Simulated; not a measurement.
Reactions of FGeH7Si2 (`F[SiH]([SiH3])[GeH3]`).

Gas-phase electronic energies from the program, PBE0-D4/def2-TZVP geometries. CCSD(T)/CBS is the MP2 limit (def2-TZVPP, def2-QZVPP) plus CCSD(T) − MP2 in def2-TZVPP, frozen cores. This one scheme is used for every species, atoms too. For atomizations the MP2-based limit and the directly extrapolated one differ by several kJ/mol either way, and by 10 to 25 for some Ge, Se and Sn compounds, so smaller differences from it don't rank the levels. Functionals use def2-TZVPP. Open shells (•) are unrestricted, without spin–orbit coupling. Spin–orbit coupling would lower the free atoms: a little for F, Si; clearly for Ge. def2 core potentials past Kr. For Ge, I, Te outer-core shells are correlated without core-valence functions, so the limit isn't a true one: a few kJ/mol of doubt a bond, and 10 to 20 or more in all where bonds break to atoms. Scalar relativity is left out up to krypton. One conformer a species, not always the lowest.

| reaction | CCSD(T)/CBS(def2) (eV) |
| --- | --- |
| `F[SiH]([SiH3])[GeH3]` + H₂S → `F[SiH](S)[GeH3]` + SiH₄ | -0.74 |
| `F[SiH]([SiH3])[GeH3]` + HI → `F[SiH]([SiH3])I` + GeH₄ | -0.84 |
| `F[SiH]([SiH3])[GeH3]` + H₂ → `F[SiH2][GeH3]` + SiH₄ | -0.22 |
| `F[SiH]([SiH3])[GeH3]` + `CC[TeH]` → `CC[Te][SiH3]` + `F[SiH2][GeH3]` | -0.64 |
| `F[SiH]([SiH3])[GeH3]` + `[NH2][GeH2][F]` → `[F][GeH2][NH][GeH3]` + `F[SiH2][SiH3]` | 0.07 |
| `F[SiH]([SiH3])[GeH3]` + CH₃OH → `CO[SiH](F)[GeH3]` + SiH₄ | -1.19 |
| `F[SiH]([SiH3])[GeH3]` + H₂S → `[SH][GeH3]` + `F[SiH2][SiH3]` | ? |
| `F[SiH]([SiH3])[GeH3]` → F• + Ge• + 7 H• + 2 Si• | 33.84 |
| `F[SiH]([SiH3])[GeH3]` + H–F → `F[SiH](F)[GeH3]` + SiH₄ | ? |
| `F[SiH]([SiH3])[GeH3]` + H₂O → `O[SiH]([SiH3])[GeH3]` + H–F | ? |

Question: Fill in the missing values. (An estimate is asked.)

Answer: The calculation gave: `F[SiH]([SiH3])[GeH3]` + H₂S → `[SH][GeH3]` + `F[SiH2][SiH3]`: -0.27 eV; `F[SiH]([SiH3])[GeH3]` + H–F → `F[SiH](F)[GeH3]` + SiH₄: -1.53 eV; `F[SiH]([SiH3])[GeH3]` + H₂O → `O[SiH]([SiH3])[GeH3]` + H–F: +0.42 eV.

Largest T1 diagnostic: 0.013, for `F[SiH]([SiH3])[GeH3]`.

Wall times of runs on species here (2 to 12 atoms): PBE0-D4/def2-TZVPP single point (21 runs), 0.05 to 6 s each on 2 to 4 threads; PBE0-D4/def2-TZVP relaxation (21 runs), 0.15 to 54 s each on 2 to 4 threads, plus one NVIDIA H100 GPU for one of the runs; CCSD(T)/def2-TZVPP single point (21 runs), 0.1 s to 7.5 min each on 2 to 4 threads, plus one NVIDIA H100 GPU for 2 of the runs; PBE0-D4/def2-TZVP vibrational analysis (19 runs), 0.15 s to 5.2 min each on 2 to 4 threads, plus one NVIDIA H100 GPU for one of the runs. They ran on various AMD EPYC, Arm Neoverse and Intel Xeon processors (where recorded). Some hosts and some GPUs were shared with other jobs. The program was a development build.
